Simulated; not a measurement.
Lr4+, configuration [Rn] 5f13. All-electron calculation, Dirac Kohn-Sham, PBE, spin-unpolarised, spherical densities, finite nucleus; open shells fill j = l - 1/2 first; Fermi nuclear charge, rms radius 5.95 fm (estimated from 0.836 A^(1/3) + 0.57 fm). Program: a radial shooting solver on a logarithmic mesh with Libxc functionals.

X-ray form factor f0, the Fourier transform of the density (f0(0) = 99):

sin(theta)/lambda (1/angstrom),f0 (electrons)
0.05,98.213
0.1,95.957
0.15,92.516
0.2,88.272
0.25,83.620
0.3,78.891
0.4,70.050
0.5,62.592
0.6,56.493
0.8,47.268
1,40.582
1.25,34.298
1.5,29.287
2,21.531

Run time: the run behind this took 0.17 s (wall time) on one thread (processor not recorded).
